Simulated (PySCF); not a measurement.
Isomers C6H11NSi:

A. SMILES CN(C)C1=C[SiH2]C=C1
B. `C=C[Si@@H](N=C)C1CC1`
C. SMILES C#C[C@](C)(C=C)N[SiH3]
D. SMILES C=CCN([SiH3])C1=CC1
E. SMILES C=CC/N=C\C(=C)[SiH3]
F. `CC[Si@H]1C[C@H](C#N)C1`

Spectrum 1. 1H NMR (500 MHz, computed): δ 6.31 (m, 1H), 5.96 (m, 1H), 5.32 (m, 1H), 4.71 (s, 3H), 1.97 (s, 1H), 1.63 (s, 3H), 0.61 (br s, 1H). 13C{1H} NMR (computed): δ 151.0 (CH), 118.5 (CH2), 92.6 (C), 80.0 (CH), 53.4 (C), 30.3 (CH3).

Spectrum 2. 1H NMR (500 MHz, computed): δ 7.30 (d, 1H), 6.45 (m, 1H), 4.74 (m, 2H), 3.85 (t, 1H), 2.84 (s, 6H). 13C{1H} NMR (computed): δ 170.0 (C), 152.0 (CH), 138.8 (CH), 85.5 (CH), 41.2 (CH3).

Spectrum 3. 1H NMR (500 MHz, computed): δ 6.14 (m, 1H), 5.50 (m, 1H), 5.43 (m, 1H), 5.14 (t, 1H), 4.95 (s, 3H), 3.80 (d, 2H), 1.46 (m, 2H). 13C{1H} NMR (computed): δ 141.0 (CH), 130.9 (C), 125.3 (CH2), 70.7 (CH), 58.1 (CH2), 12.8 (CH2).

Spectrum 4. 1H NMR (500 MHz, computed): δ 5.12 (m, 1H), 3.05 (m, 1H), 1.82 (m, 2H), 1.76 (m, 2H), 1.11 (m, 3H), 0.98 (m, 2H). 13C{1H} NMR (computed): δ 130.0 (C), 20.0 (CH2), 18.7 (CH), 11.9 (CH2), 9.2 (CH3).

Spectrum 5. 1H NMR (500 MHz, computed): δ 8.84 (m, 1H), 8.79 (m, 1H), 6.49 (m, 1H), 6.46 (m, 1H), 5.96 (m, 1H), 5.24 (m, 1H), 0.68 (m, 1H), 0.56 (m, 1H), 0.55 (m, 1H), -0.13 (m, 1H), -0.19 (m, 1H). 13C{1H} NMR (computed): δ 175.4 (CH2), 141.8 (CH), 141.7 (CH2), 2.5 (CH2), 1.9 (CH2), -2.4 (CH).

Spectrum 6. 1H NMR (500 MHz, computed): δ 8.35 (s, 1H), 6.58 (m, 1H), 6.17 (br s, 1H), 5.96 (br s, 1H), 5.32 (m, 1H), 5.27 (m, 1H), 4.57 (d, 2H), 4.18 (s, 3H). 13C{1H} NMR (computed): δ 169.3 (CH), 153.3 (C), 146.9 (CH), 137.9 (CH2), 121.3 (CH2), 62.1 (CH2).

All values are calculated (PySCF 2.14): geometry: GFN2-xTB, shieldings: GIAO PBE0/pcSseg-1. No solvent, non-relativistic, rapidly exchanging positions averaged, a single conformation.

References, each an isolated molecule treated in the same way: 1H, 13C vs TMS. Where no couplings were computed, multiplicities follow the n + 1 count of equivalent neighbours, and m marks all less simple cases (inequivalent or close neighbours, rings, F or P nearby). Shifts are as computed. Against solution values, carbons near 30 ppm lie about +3 ppm off and those near 130 ppm about +5 ppm. Of 1211 compounds with measured shifts, 218 miss one by over three times the rms of a fit or turn the order of signals round; such compounds aren't used in these exercises. OH and NH positions are gas-phase values without hydrogen bonding to other molecules.

Match each spectrum to its structure.

Results:

1–C, 2–A, 3–D, 4–F, 5–B, 6–E.

- Spectrum 1 (C): 6 13C signals; δC 151.0 is an alkene CH; δC 118.5 is a terminal =CH2 carbon.
- Spectrum 2 (A): 5 13C signals; δC 170.0 is an alkene carbon bearing nitrogen; δC 152.0 is an alkene CH.
- Spectrum 3 (D): 6 13C signals; δC 141.0 is an alkene CH; δC 130.9 is an alkene carbon bearing nitrogen.
- Spectrum 4 (F): 5 13C signals; δC 130.0 is a nitrile carbon; δC 18.7 is an sp3 CH α to a nitrile.
- Spectrum 5 (B): 6 13C signals; δC 141.8 is an alkene CH; δC 141.7 is a terminal =CH2 carbon.
- Spectrum 6 (E): 6 13C signals; δC 153.3 is a fully substituted alkene carbon; δC 146.9 is an alkene CH.

Cost: 6 timed runs behind this (PBE0/pcSseg-1 NMR shielding; inputs of 19 atoms) took 39 s to 2.1 min of wall time each (median 51 s), on one thread of various AMD EPYC, Arm Neoverse and Intel Xeon processors. The hosts were shared with other jobs.
